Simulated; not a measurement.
Consider the redistribution: `C[O][AlH][F]` + `C=C[Si](O)(O)O[SiH3]` → `C[O][Al]([F])[O][SiH3]` + `C=C[SiH](O)O`.

Calculated with an electronic-structure code (gas phase, PBE0-D4/def2-TZVP geometries, no zero-point term in ΔE). CCSD(T)/CBS adds triple-zeta CCSD(T) − MP2 to the extrapolated MP2 energy (def2 sets, frozen cores). Functionals use def2-TZVPP. One conformer a species, not always the lowest.

```json
{"species": "`C[O][AlH][F]`", "r2SCAN energy (Eh)": "-458.09481"}
{"species": "`C=C[Si](O)(O)O[SiH3]`", "r2SCAN energy (Eh)": "-885.81338"}
{"species": "`C[O][Al]([F])[O][SiH3]`", "r2SCAN energy (Eh)": "-824.10492"}
{"species": "`C=C[SiH](O)O`", "r2SCAN energy (Eh)": "-519.80889"}
```

Task: Work out ΔE.

Result: ΔE = (-824.10492) + (-519.80889) − (-458.09481) − (-885.81338) = -0.00562 Eh = -14.8 kJ/mol. CCSD(T)/CBS gives -14.2 kJ/mol.

Largest T1 diagnostic among the species: 0.013.

The D4 term adds +6.4 kJ/mol with B3LYP and +3.7 kJ/mol with PBE0; it sums over pairs of atoms, weighted by their polarisabilities, and B3LYP, whose exchange is more repulsive, gets the larger term.

B3LYP here is the variant with VWN-RPA as its local correlation; programs differ in this.

Wall-clock times of runs on species here: PBE0-D4/def2-TZVP vibrational analysis (2 runs), 2.1 to 2.5 min each. They ran on 2 to 4 threads of Arm Neoverse V2 (where recorded). Some shared hosts; development build.
